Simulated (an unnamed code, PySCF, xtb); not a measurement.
Stretching the Be1–H2 bond in BeH2O (SMILES [BeH][OH]) (multiplicity 1 held, fragments rigid). Energies count from the point at 1.328 Å.
Geometry at that point (charge 0, multiplicity 1):
```xyz
4

Be    -0.78408    -0.35296     0.02982
H     -1.99530    -0.89493     0.07985
O      0.51114     0.18522    -0.07360
H      1.04250     0.82503     0.38969
```

```tsv
level	energy at R = 4.249 Å (kcal/mol)	cost
GFN2-xTB	113.52	-
R-HF/3-21G	162.51	-
R-HF/6-31G*	160.86	-
U-HF/6-31G*	72.81	-
R-HF/aug-cc-pVTZ	148.50	-
U-HF/aug-cc-pVTZ	72.13	-
R-PBE/aug-cc-pVTZ	113.25	×1
U-PBE/aug-cc-pVTZ	89.45	-
R-r2SCAN/aug-cc-pVTZ	120.81	×1
U-r2SCAN/aug-cc-pVTZ	89.20	-
R-B3LYP/6-31G*	127.47	-
U-B3LYP/6-31G*	94.93	-
R-B3LYP/aug-cc-pVTZ	122.70	×0.7
U-B3LYP/aug-cc-pVTZ	94.24	-
R-wB97X-V/aug-cc-pVTZ	141.00	×1
U-wB97X-V/aug-cc-pVTZ	95.09	-
R-MP2/6-31G*	123.45	-
R-MP2/aug-cc-pVTZ	125.45	-
U-MP2/aug-cc-pVTZ	89.45	-
R-SCS-MP2/aug-cc-pVTZ	121.16	-
U-SCS-MP2/aug-cc-pVTZ	93.20	-
R-CCSD/aug-cc-pVTZ	96.03	-
U-CCSD/aug-cc-pVTZ	93.32	-
R-CCSD(T)/aug-cc-pVTZ	89.25	×9
U-CCSD(T)/aug-cc-pVTZ	93.24	-
CASSCF(2,2)/aug-cc-pVTZ	80.20	-
SC-NEVPT2 on CASSCF(2,2)/aug-cc-pVTZ	88.05	-
FIC-NEVPT4(SD) on CASSCF(2,2)/aug-cc-pVTZ	92.19	-
FIC-MRCISD on CASSCF(2,2)/aug-cc-pVTZ	91.00	-
FIC-MRCISD+Q on CASSCF(2,2)/aug-cc-pVTZ	92.84	-
```

The rows run from 72.13 (U-HF/aug-cc-pVTZ) to 162.51 kcal/mol (R-HF/3-21G). In aug-cc-pVTZ the value moves R-HF 148.50, R-MP2 125.45, R-CCSD 96.03, R-CCSD(T) 89.25, a shift of -59.25 from R-HF to R-CCSD(T). With the bond nearly broken, coupled cluster on a closed-shell reference fails: R-CCSD ends too high and the perturbative triples pull R-CCSD(T) too low, so neither is the bond's true energy (FIC-MRCISD+Q gives 92.84, U-CCSD(T) 93.24). The 4 U-functionals in aug-cc-pVTZ without D3 or D4 span 5.89, from U-r2SCAN to U-wB97X-V.

R- and RO- levels are restricted; in cc, def2 and unpolarised 6-31G sets they are followed outwards from rest. U- levels take the lowest unrestricted solution at each point, which mixes spins at long bonds. Active spaces are followed from a long bond inwards. Levels need not reach the same state.

Frozen-core correlation. Rows in 3-21G, 6-31G* carry no dispersion term and start afresh at each structure (6-31G* with six Cartesian d functions). MP2/6-31G* freezes PySCF's default core, which is smaller on s-block atoms.

Doubts at one or more of the structures used: a restricted determinant that unrestricted orbitals would lower (R-HF/3-21G, R-HF/6-31G*, R-HF/aug-cc-pVTZ, R-PBE/aug-cc-pVTZ, R-r2SCAN/aug-cc-pVTZ, R-B3LYP/6-31G*, R-B3LYP/aug-cc-pVTZ, R-wB97X-V/aug-cc-pVTZ, R-MP2/6-31G*, R-MP2/aug-cc-pVTZ, R-SCS-MP2/aug-cc-pVTZ, R-CCSD/aug-cc-pVTZ, R-CCSD(T)/aug-cc-pVTZ); a spin-contaminated determinant (U-HF/6-31G*, U-HF/aug-cc-pVTZ, U-PBE/aug-cc-pVTZ, U-r2SCAN/aug-cc-pVTZ, U-B3LYP/6-31G*, U-B3LYP/aug-cc-pVTZ, U-wB97X-V/aug-cc-pVTZ, U-MP2/aug-cc-pVTZ, U-SCS-MP2/aug-cc-pVTZ, U-CCSD/aug-cc-pVTZ, U-CCSD(T)/aug-cc-pVTZ); other coupled-cluster roots lie near (R-CCSD/aug-cc-pVTZ, R-CCSD(T)/aug-cc-pVTZ); T1 above 0.05 (R-CCSD/aug-cc-pVTZ, R-CCSD(T)/aug-cc-pVTZ); the program's own flag: other amplitudes (U-CCSD/aug-cc-pVTZ, U-CCSD(T)/aug-cc-pVTZ).

Run with the unnamed code (Gaussian orbitals); PySCF for 3-21G rows, 6-31G* rows; xtb for the GFN methods. Values without a source in brackets are computed. The GFN methods have no spin term and hold the electronic entropy of 300 K.

Costs are rough ratios of core time to R-PBE/aug-cc-pVTZ (about 2.1 s over the structures, on one shared machine); a dash marks a level with no comparable run of its own.

The unnamed code is a program for electronic structure.
